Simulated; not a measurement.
Species: BH₃, charge 0, multiplicity 3. 
Geometry from a B3LYP-D3(BJ)/def2-TZVP optimisation:
```
B
H 1 1.1825
H 1 1.2791 2 118.60
H 3 1.1168 1 64.11 2 -105.34
```
Charge 0, spin multiplicity 3.

Basis-set convergence of Hartree-Fock and MP2 correlation energies (hartree) with the program. Cores are frozen in MP2, double hybrids, RPA and coupled cluster. Open shells: UHF or UKS. Spin-orbit coupling is left out. Non-relativistic.

```json
[
 {"basis": "aug-cc-pVDZ", "functions": "50", "E(HF)": "-26.26209", "E(corr, MP2)": "-0.08806"},
 {"basis": "aug-cc-pVTZ", "functions": "115", "E(HF)": "-26.27012", "E(corr, MP2)": "-0.10510"},
 {"basis": "aug-cc-pVQZ", "functions": "218", "E(HF)": "?", "E(corr, MP2)": "?"}
]
```

Task: What belongs in the gaps?

Result: 
- aug-cc-pVQZ, E(HF): -26.27191
- aug-cc-pVQZ, E(corr, MP2): -0.11046
